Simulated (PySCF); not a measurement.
Order these species by their calculated properties.

Species are written as SMILES; each is one conformer at its optimised geometry, gas phase, non-relativistic unless stated; the electronic structure was computed with PySCF and density fitting.

Dipoles, sizes and rotational constants follow the conformer. The torsions of the flexible species, by atom-mapped SMILES:
- `[CH2:1]=[CH:2][Si@H:3]([SiH2:4][CH3:5])[CH:6]1[CH2:7][CH2:8]1`: C1–C2–Si3–Si4 101°, C2–Si3–Si4–C5 87°, C2–Si3–C6–C7 164°
- `[CH3:1][C:2]#[C:3][Si@:4]([NH2:5])([PH2:6])[SiH2:7][CH3:8]`: C3–Si4–Si7–C8 -84°, H–N5–Si4–C3 63°, H–N5–Si4–C3 -76°, H–P6–Si4–C3 -64°, H–P6–Si4–C3 -157°
- `[CH2:1]=[CH:2][c:3]1[cH:4][c:5]([O:6][CH3:7])[s:8][c:9]1[SiH3:10]`: C1–C2–C3–C4 0°, C4–C5–O6–C7 -179°
- `[CH3:1][S:2][c:3]1[n:4][c:5]([CH3:6])[cH:7][cH:8][p:9]1`: C1–S2–C3–N4 0°
- `[CH2:1]=[CH:2][CH2:3]/[C:4](=[CH:5]/[SiH3:6])[CH2:7][SiH3:8]`: C1–C2–C3–C4 -116°, C2–C3–C4–C5 96°, C3–C4–C7–Si8 -84°
- `[CH3:1]/[CH:2]=[CH:3]\[SiH2:4][C:5]#[C:6][C:7](=[S:8])[O:9][CH3:10]`: C2–C3–Si4–C5 -165°, C6–C7–O9–C10 179°
- `[CH3:1][S:2][c:3]1[cH:4][cH:5][cH:6][cH:7][c:8]1[O:9][SiH3:10]`: C1–S2–C3–C4 0°, C7–C8–O9–Si10 0°
- `[CH3:1][c:2]1[cH:3][cH:4][c:5]([SH:6])[c:7]([O:8][SiH3:9])[cH:10]1`: C5–C7–O8–Si9 180°, H–S6–C5–C4 180°

The conformers of `[SiH3]N[Si@H]1[SiH2]O[SiH2][SiH2][SiH2]1` and `N[Si]1(O[SiH3])[SiH2][SiH2][SiH2][SiH2]1` aren't listed.

**Question.** Rank by smallest rotational constant, highest first (GFN2-xTB).
A. `C=Cc1cc(OC)sc1[SiH3]`
B. `CC#C[Si@](N)(P)[SiH2]C`
C. `C=CC/C(=C/[SiH3])C[SiH3]`
D. `C/C=C\[SiH2]C#CC(=S)OC`
E. `C=C[Si@H]([SiH2]C)C1CC1`
F. `CSc1nc(C)ccp1`

**Answer.** E (0.723 GHz), F (0.654 GHz), C (0.600 GHz), B (0.549 GHz), A (0.480 GHz), D (0.283 GHz).

**Question.** By how much do the two ends of that ranking differ?

**Answer.** By 0.440 GHz, between `C=C[Si@H]([SiH2]C)C1CC1` and `C/C=C\[SiH2]C#CC(=S)OC`.

**Question.** Rank by HOMO–LUMO gap, lowest first (PBE0/pcSseg-1 at GFN2-xTB geometries).
A. `CSc1ccccc1O[SiH3]`
B. `C=Cc1cc(OC)sc1[SiH3]`
C. `C/C=C\[SiH2]C#CC(=S)OC`
D. `[SiH3]N[Si@H]1[SiH2]O[SiH2][SiH2][SiH2]1`
E. `C=C[Si@H]([SiH2]C)C1CC1`

**Answer.** C (4.33 eV), B (5.09 eV), A (5.71 eV), D (6.07 eV), E (7.03 eV).

**Question.** Give the two extremes of that set in kcal/mol.

**Answer.** `C/C=C\[SiH2]C#CC(=S)OC`: 100 kcal/mol; `C=C[Si@H]([SiH2]C)C1CC1`: 162 kcal/mol.

**Question.** Rank by dipole moment, lowest first (PBE0/pcSseg-1 at GFN2-xTB geometries).
A. `CC#C[Si@](N)(P)[SiH2]C`
B. `C=CC/C(=C/[SiH3])C[SiH3]`
C. `c1cc(S)c(O[SiH3])cc1C`
D. `S(C)c1pccc(C)n1`
E. `C=Cc1cc(OC)sc1[SiH3]`

**Answer.** B (1.02 D), E (1.60 D), A (2.25 D), C (2.50 D), D (2.82 D).

**Question.** Rank by HOMO energy, highest first (PBE0/pcSseg-1 at GFN2-xTB geometries).
A. `N[Si]1(O[SiH3])[SiH2][SiH2][SiH2][SiH2]1`
B. `C=Cc1cc(OC)sc1[SiH3]`
C. `C/C=C\[SiH2]C#CC(=S)OC`
D. `CSC1=PC=CC(C)=N1`
E. `[SiH3]N[Si@H]1[SiH2]O[SiH2][SiH2][SiH2]1`

**Answer.** B (-6.05 eV), D (-6.18 eV), C (-6.62 eV), A (-6.78 eV), E (-7.20 eV).

Time and hardware: 10 timed runs behind this (PBE0/pcSseg-1 NMR shielding; inputs of 17 to 22 atoms) took 43 s to 2.6 min of wall time each (median 76 s), on one thread of various Arm Neoverse and Intel Xeon processors (where recorded). Some hosts were shared with other jobs, which can slow a run.
